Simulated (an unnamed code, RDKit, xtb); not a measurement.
Molecule: trihydroxysilyloxyboronic acid, sum formula H₅BSiO₆ (charge 0, singlet). SMILES: OB(O)O[Si](O)(O)O

Atoms: O1, B2, O3, O4, Si5, O6, O7, O8, H9, H10, H11, H12, H13. Bonds: O1-B2, O1-H9, B2-O3, B2-O4, O3-H10, O4-Si5, Si5-O6, Si5-O7, Si5-O8, O6-H11, O7-H12, O8-H13.

Optimised bond lengths (Å) and angles (degrees) at several levels: UFF with RDKit; GFN2-xTB with xtb; B3LYP-D3(BJ)/def2-TZVP with the unnamed code.

```tsv
coordinate	UFF	GFN2-xTB	B3LYP-D3(BJ)/def2-TZVP
O1-B2	1.461	1.377	1.388
O1-H9	0.990	0.957	0.960
B2-O3	1.461	1.360	1.369
B2-O4	1.465	1.332	1.354
O4-Si5	1.725	1.638	1.648
Si5-O6	1.720	1.619	1.628
Si5-O7	1.716	1.617	1.630
Si5-O8	1.719	1.618	1.629
B2-O1-H9	104.6	116.4	116.7
O1-B2-O3	119.9	122.8	124.1
O1-B2-O4	120.0	119.1	118.0
O3-B2-O4	120.0	118.1	117.9
B2-O3-H10	104.6	117.0	116.3
```
